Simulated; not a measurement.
Q: These are the eigenvalues of the occupied orbitals of an atom or ion with whole-number occupations (hartree). Method: Dirac Kohn-Sham, AM05, spin-unpolarised, spherical densities, finite nucleus; Fermi nuclear charge, rms radius of each element as measured or else 0.836 A^(1/3) + 0.57 fm; computed with a radial shooting solver on a logarithmic mesh with Libxc functionals.

| orbital | eigenvalue |
|---|---|
| 1s1/2 | -5917.358 |
| 2s1/2 | -1167.416 |
| 2p1/2 | -1133.784 |
| 2p3/2 | -855.8611 |
| 3s1/2 | -308.0295 |
| 3p1/2 | -291.9806 |
| 3p3/2 | -225.7879 |
| 3d3/2 | -200.5536 |
| 3d5/2 | -188.3595 |
| 4s1/2 | -85.72242 |
| 4p1/2 | -78.07557 |
| 4p3/2 | -59.70984 |
| 4d3/2 | -47.69479 |
| 4d5/2 | -44.53882 |
| 4f5/2 | -28.69892 |
| 4f7/2 | -27.79739 |
| 5s1/2 | -21.92588 |
| 5p1/2 | -18.64738 |
| 5p3/2 | -13.65880 |
| 5d3/2 | -8.86842 |
| 5d5/2 | -8.14100 |
| 6s1/2 | -4.83123 |
| 6p1/2 | -3.76503 |
| 6p3/2 | -2.86170 |
| 5f5/2 | -2.71309 |
| 5f7/2 | -2.58680 |
| 6d3/2 | -1.63768 |
| 6f5/2 | -0.69873 |

Which element is it, and in what charge state? The configuration may be excited. Open shells, if any, fill j = l - 1/2 first.

A: Z = 105, dubnium, charge +4: Db4+ in [Xe] 4f14 5d10 5f14 6s1 6p6 6d1 6f1. The list shows which subshells hold electrons but not how many an open one holds; the 1s level, -5917.4 hartree, gives Z - s = 108.8 by -(Z - s)^2/2, which with screening and relativity narrows Z to a few neighbours, and the depths of the outer levels then fix element, charge and occupations together.

Cost: the run behind this took 0.31 s (wall time) on one thread (processor not recorded).
